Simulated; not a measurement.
`[CH3][V](=[NH])([F])[Cl]` + `CCS[SiH2]Cl` → `[NH]=[V]([F])([Cl])[Cl]` + `CCS[SiH2]C`  (redistribution)

Computed with an electronic-structure code on PBE0-D4/def2-TZVP structures; ΔE is electronic, products minus reactants. CBS: MP2 limit from def2 TZ/QZ plus the TZ coupled-cluster correction, frozen cores. Functionals use def2-TZVPP. For V outer-core shells are correlated without core-valence functions, which leaves a few kJ/mol of doubt a bond. Scalar relativity is left out up to krypton. Each species was taken in one conformer, which may not be the lowest.

CCSD(T)/CBS gives -7.0 kcal/mol.

Q: Another level gave -9.1 kcal/mol. Which?
A. ωB97X-V/def2-TZVPP
B. r2SCAN-D4/def2-TZVPP
C. B2PLYP/def2-TZVPP
D. PBE0/def2-TZVPP

A: D. PBE0 -9.1, r2SCAN-D4 -10.7, ωB97X-V -7.4, B2PLYP -12.9 kcal/mol.

Largest T1 diagnostic among the species: 0.031, so the coupled-cluster value is less sure than usual.

From PBE to PBE0 (25 % exact exchange), in def2-TZVPP and without D4, ΔE moves by +2.1 kcal/mol. In def2-TZVPP, CCSD(T) changes the Hartree–Fock value by −4.8 kcal/mol (the triples alone add −2.4 kcal/mol) and MP2 changes it by −12.4 kcal/mol.

CCSD(T)/CBS has its own doubt, a few kJ/mol and more with outer-core shells, so smaller differences from it don't rank the levels.

Wall times of runs on species here: CCSD(T)/def2-TZVPP single point (4 runs), 4.6 s to 6 min each. They ran on 2 to 4 threads of various AMD EPYC, Arm Neoverse and Intel Xeon processors, plus one NVIDIA H100 GPU for one of the runs. Shared hosts and GPUs; development build.
